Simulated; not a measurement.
Born–Oppenheimer molecular dynamics of F2GeH7NO2Si (14 atoms, charge 0, multiplicity 1). It starts at the highest image of a converged band, a first-order saddle point between two minima.

Theory: RHF/def2-SVP.

- ensemble: NVE (velocity Verlet)
- time step: 0.5 fs
- steps asked: 200
- starting velocities drawn for: 100 K
- seed: 3342

Frames 2.5 fs apart, positions in Å, forces in eV/Å.

Velocities at 50.0 fs (Å/ps):

```
Ge 3.04 0.75 -4.71
F -12.50 -1.20 13.86
F 0.00 5.03 -2.43
O -1.24 -3.54 0.73
H -5.09 -0.56 -5.42
O -1.15 0.19 3.29
H -13.78 3.35 -12.11
N 3.88 -1.34 3.82
H 4.97 -12.12 2.14
Si 0.48 -1.60 -0.83
H 13.10 6.19 6.85
H -8.76 7.31 -0.20
H 5.77 3.44 18.73
H -9.05 -17.49 20.56
```

```xyz
14
Properties=species:S:1:pos:R:3:forces:R:3 time_fs=50.0 energy_less_start_eV=-0.503 T=425
Ge 0.332 -0.360 -0.390 0.54 0.21 -0.24
F -1.281 -1.153 2.013 2.04 -1.36 -0.30
F 1.360 0.119 -1.648 0.27 0.32 -0.41
O -0.056 1.090 0.440 -0.32 0.34 0.88
H -0.655 1.068 1.186 0.43 -0.12 -0.50
O -1.003 -1.076 -1.167 -0.70 -0.50 -0.39
H -1.793 -1.102 -0.656 -0.38 -0.09 0.03
N 1.258 -1.599 0.536 0.02 -0.58 0.31
H 1.263 -2.492 0.035 0.02 0.66 0.41
Si 2.725 -1.250 1.447 -0.11 -0.05 0.32
H 3.102 -2.491 2.166 0.02 0.06 -0.02
H 3.857 -0.809 0.607 0.01 -0.01 -0.04
H 2.406 -0.171 2.429 0.04 -0.21 -0.22
H -0.486 -1.672 1.915 -1.89 1.33 0.18
14
Properties=species:S:1:pos:R:3:forces:R:3 time_fs=52.5 energy_less_start_eV=-0.553 T=456
Ge 0.340 -0.358 -0.401 0.36 -0.15 0.30
F -1.309 -1.158 2.047 0.21 -0.17 -0.08
F 1.361 0.133 -1.655 0.32 0.31 -0.49
O -0.059 1.082 0.444 0.43 0.36 -0.05
H -0.659 1.063 1.164 -0.27 -0.16 0.37
O -1.007 -1.076 -1.159 -1.08 -0.54 -0.23
H -1.832 -1.095 -0.688 0.27 0.01 -0.18
N 1.268 -1.604 0.546 -0.31 -0.23 -0.06
H 1.276 -2.498 0.055 -0.02 0.53 0.32
Si 2.727 -1.254 1.446 -0.05 0.34 0.90
H 3.135 -2.474 2.181 -0.01 -0.02 -0.10
H 3.837 -0.791 0.604 0.16 0.02 -0.14
H 2.422 -0.172 2.465 0.07 -0.46 -0.53
H -0.562 -1.677 1.972 -0.08 0.16 -0.03
14
Properties=species:S:1:pos:R:3:forces:R:3 time_fs=55.0 energy_less_start_eV=-0.500 T=422
Ge 0.348 -0.356 -0.413 0.07 -0.49 0.70
F -1.337 -1.163 2.081 -2.00 1.46 0.10
F 1.362 0.147 -1.663 0.32 0.27 -0.51
O -0.061 1.075 0.447 0.39 0.32 -0.01
H -0.675 1.048 1.158 -0.18 -0.17 0.25
O -1.016 -1.079 -1.153 -0.54 -0.49 -0.41
H -1.860 -1.088 -0.727 0.14 0.07 0.04
N 1.276 -1.609 0.556 -0.61 1.33 0.26
H 1.287 -2.480 0.089 -0.06 -0.88 -0.46
Si 2.728 -1.257 1.446 0.28 0.38 0.86
H 3.167 -2.459 2.191 -0.04 -0.11 -0.16
H 3.826 -0.772 0.593 0.13 -0.02 -0.10
H 2.442 -0.198 2.472 -0.03 -0.23 -0.37
H -0.633 -1.680 2.026 2.11 -1.45 -0.20
14
Properties=species:S:1:pos:R:3:forces:R:3 time_fs=57.5 energy_less_start_eV=-0.475 T=406
Ge 0.356 -0.354 -0.424 -0.34 -0.68 0.90
F -1.369 -1.166 2.115 1.83 -1.40 -0.16
F 1.365 0.162 -1.673 0.29 0.20 -0.47
O -0.062 1.069 0.450 -0.22 0.22 0.66
H -0.699 1.023 1.163 0.50 -0.15 -0.50
O -1.026 -1.083 -1.148 0.32 -0.40 -0.60
H -1.881 -1.077 -0.764 -0.25 0.14 0.33
N 1.281 -1.610 0.567 -0.87 0.55 -0.42
H 1.295 -2.502 0.103 -0.10 -0.09 -0.08
Si 2.729 -1.259 1.448 0.82 0.14 0.34
H 3.197 -2.450 2.191 -0.06 -0.19 -0.19
H 3.822 -0.754 0.578 -0.02 -0.12 0.04
H 2.459 -0.236 2.458 -0.19 0.32 0.14
H -0.618 -1.740 2.070 -1.70 1.46 0.00
14
Properties=species:S:1:pos:R:3:forces:R:3 time_fs=60.0 energy_less_start_eV=-0.476 T=406
Ge 0.364 -0.354 -0.434 -0.60 -0.80 0.96
F -1.397 -1.171 2.149 0.47 -0.35 -0.08
F 1.368 0.177 -1.685 0.19 0.12 -0.36
O -0.063 1.065 0.455 0.38 0.11 -0.08
H -0.700 0.989 1.147 -0.09 -0.15 0.16
O -1.035 -1.089 -1.145 0.11 -0.28 -0.29
H -1.911 -1.058 -0.783 0.37 0.17 0.12
N 1.283 -1.608 0.575 -0.95 -0.42 -1.13
H 1.296 -2.528 0.112 -0.14 0.94 0.41
Si 2.732 -1.262 1.451 1.05 -0.03 -0.04
H 3.224 -2.453 2.180 -0.10 -0.19 -0.19
H 3.817 -0.743 0.564 -0.10 -0.16 0.14
H 2.466 -0.256 2.452 -0.25 0.61 0.45
H -0.676 -1.734 2.114 -0.34 0.41 -0.07
14
Properties=species:S:1:pos:R:3:forces:R:3 time_fs=62.5 energy_less_start_eV=-0.441 T=385
Ge 0.371 -0.353 -0.444 -0.76 -0.81 0.90
F -1.425 -1.177 2.182 -2.15 1.73 0.03
F 1.372 0.193 -1.697 0.06 0.02 -0.20
O -0.063 1.060 0.461 0.55 -0.03 -0.36
H -0.703 0.946 1.138 -0.27 -0.11 0.38
O -1.044 -1.096 -1.143 0.45 -0.15 -0.21
H -1.922 -1.028 -0.794 0.35 0.19 0.14
N 1.281 -1.607 0.580 -0.82 0.72 -0.67
H 1.290 -2.510 0.140 -0.16 -0.16 -0.14
Si 2.738 -1.264 1.454 0.75 0.26 0.20
H 3.244 -2.466 2.158 -0.14 -0.12 -0.16
H 3.807 -0.742 0.559 -0.02 -0.10 0.12
H 2.459 -0.243 2.469 -0.10 0.22 0.14
H -0.740 -1.714 2.152 2.27 -1.66 -0.17
14
Properties=species:S:1:pos:R:3:forces:R:3 time_fs=65.0 energy_less_start_eV=-0.432 T=379
Ge 0.378 -0.354 -0.452 -0.90 -0.67 0.74
F -1.456 -1.180 2.216 1.77 -1.31 -0.15
F 1.376 0.209 -1.710 -0.08 -0.11 0.00
O -0.061 1.056 0.465 -0.25 -0.33 0.37
H -0.717 0.898 1.146 0.51 0.11 -0.40
O -1.050 -1.103 -1.142 1.19 -0.08 -0.29
H -1.915 -0.988 -0.795 -0.17 0.24 0.31
N 1.276 -1.603 0.581 -0.57 1.35 -0.25
H 1.274 -2.499 0.161 -0.15 -0.85 -0.46
Si 2.745 -1.265 1.457 0.21 0.61 0.56
H 3.256 -2.486 2.127 -0.18 -0.04 -0.09
H 3.795 -0.746 0.560 0.14 0.02 0.01
H 2.446 -0.217 2.494 0.10 -0.34 -0.32
H -0.713 -1.758 2.182 -1.63 1.42 -0.03
14
Properties=species:S:1:pos:R:3:forces:R:3 time_fs=67.5 energy_less_start_eV=-0.468 T=401
Ge 0.384 -0.355 -0.461 -0.84 -0.51 0.51
F -1.484 -1.185 2.249 0.67 -0.42 -0.12
F 1.380 0.225 -1.723 -0.23 -0.21 0.19
O -0.060 1.050 0.470 0.07 -0.39 -0.08
H -0.708 0.856 1.137 0.13 0.13 0.03
O -1.053 -1.111 -1.142 0.72 0.13 0.05
H -1.913 -0.933 -0.781 0.34 0.11 0.02
N 1.267 -1.595 0.581 -0.27 -0.16 -0.76
H 1.248 -2.526 0.161 -0.10 0.65 0.24
Si 2.753 -1.266 1.462 -0.25 0.58 0.43
H 3.258 -2.508 2.090 -0.17 0.00 0.01
H 3.792 -0.749 0.561 0.24 0.10 -0.05
H 2.439 -0.210 2.502 0.21 -0.52 -0.40
H -0.754 -1.740 2.209 -0.52 0.53 -0.07
14
Properties=species:S:1:pos:R:3:forces:R:3 time_fs=70.0 energy_less_start_eV=-0.418 T=370
Ge 0.389 -0.356 -0.468 -0.68 -0.33 0.25
F -1.510 -1.191 2.282 -2.24 1.75 0.06
F 1.383 0.239 -1.736 -0.36 -0.30 0.38
O -0.058 1.043 0.475 0.50 -0.31 -0.64
H -0.691 0.820 1.131 -0.36 0.05 0.58
O -1.053 -1.118 -1.142 0.57 0.33 0.24
H -1.892 -0.873 -0.764 0.41 -0.03 -0.15
N 1.258 -1.586 0.578 0.10 -0.22 -0.58
H 1.217 -2.523 0.171 -0.04 0.67 0.28
Si 2.760 -1.265 1.467 -0.45 0.18 -0.28
H 3.250 -2.531 2.053 -0.14 0.02 0.10
H 3.802 -0.747 0.560 0.14 0.07 0.03
H 2.444 -0.232 2.489 0.15 -0.21 -0.02
H -0.810 -1.703 2.230 2.39 -1.67 -0.24
14
Properties=species:S:1:pos:R:3:forces:R:3 time_fs=72.5 energy_less_start_eV=-0.403 T=360
Ge 0.394 -0.358 -0.476 -0.56 -0.08 0.02
F -1.541 -1.193 2.314 1.84 -1.14 -0.28
F 1.385 0.254 -1.747 -0.46 -0.38 0.53
O -0.055 1.035 0.478 -0.27 -0.55 0.10
H -0.688 0.790 1.152 0.36 0.32 -0.18
O -1.050 -1.125 -1.141 1.08 0.28 0.09
H -1.852 -0.813 -0.755 -0.26 0.05 0.00
N 1.250 -1.578 0.572 0.55 1.17 0.29
H 1.184 -2.489 0.193 -0.06 -0.86 -0.33
Si 2.766 -1.263 1.472 -0.42 -0.37 -1.16
H 3.233 -2.553 2.023 -0.09 0.03 0.15
H 3.821 -0.741 0.562 -0.05 -0.01 0.17
H 2.457 -0.265 2.474 0.00 0.30 0.53
H -0.772 -1.731 2.241 -1.66 1.25 0.07
14
Properties=species:S:1:pos:R:3:forces:R:3 time_fs=75.0 energy_less_start_eV=-0.413 T=365
Ge 0.398 -0.360 -0.483 -0.38 0.13 -0.14
F -1.568 -1.198 2.346 0.92 -0.45 -0.22
F 1.386 0.266 -1.757 -0.52 -0.42 0.63
O -0.053 1.024 0.481 -0.24 -0.43 0.02
H -0.669 0.777 1.167 0.30 0.29 -0.12
O -1.044 -1.129 -1.140 0.63 0.49 0.28
H -1.822 -0.752 -0.748 -0.08 -0.17 -0.24
N 1.243 -1.565 0.568 0.81 0.42 0.21
H 1.147 -2.494 0.202 0.05 -0.23 -0.02
Si 2.771 -1.263 1.474 -0.56 -0.56 -1.38
H 3.211 -2.573 2.001 -0.05 0.07 0.16
H 3.837 -0.736 0.573 -0.13 -0.05 0.20
H 2.471 -0.282 2.490 -0.03 0.37 0.60
H -0.804 -1.704 2.254 -0.73 0.55 0.02
14
Properties=species:S:1:pos:R:3:forces:R:3 time_fs=77.5 energy_less_start_eV=-0.340 T=320
Ge 0.402 -0.362 -0.491 -0.21 0.32 -0.19
F -1.592 -1.204 2.378 -2.34 1.62 0.24
F 1.385 0.278 -1.765 -0.55 -0.44 0.68
O -0.051 1.012 0.483 0.38 -0.02 -0.75
H -0.635 0.779 1.179 -0.34 -0.01 0.60
O -1.036 -1.133 -1.137 0.20 0.66 0.37
H -1.797 -0.701 -0.756 0.07 -0.38 -0.43
N 1.240 -1.551 0.564 0.90 -0.87 -0.08
H 1.114 -2.510 0.209 0.25 0.94 0.45
Si 2.775 -1.264 1.473 -0.92 -0.26 -0.74
H 3.185 -2.588 1.989 0.00 0.10 0.14
H 3.846 -0.733 0.595 -0.05 0.00 0.08
H 2.485 -0.280 2.538 0.09 -0.10 0.05
H -0.860 -1.656 2.265 2.53 -1.54 -0.42
```

Of the whole run (100 fs, mean temperature of the second half 353 K): The conserved energy stayed within 0.12 meV per atom of its start (net change 0.1 meV per atom), so the integration is sound. The kinetic energy rose, since the run started high on the potential surface and went downhill. It ends in pieces (FGeH6NO2Si + FH), so much of that is their flight and rotation, not heat. A run of 0.1 ps of so small a system gives no equilibrium averages. The orbitals stay closed-shell, which can raise the energy where a bond breaks towards radicals; this wasn't checked here.

Run time: 8.1 min on 4 threads of Arm Neoverse V2 (shared host), peak memory 0.5 GiB.
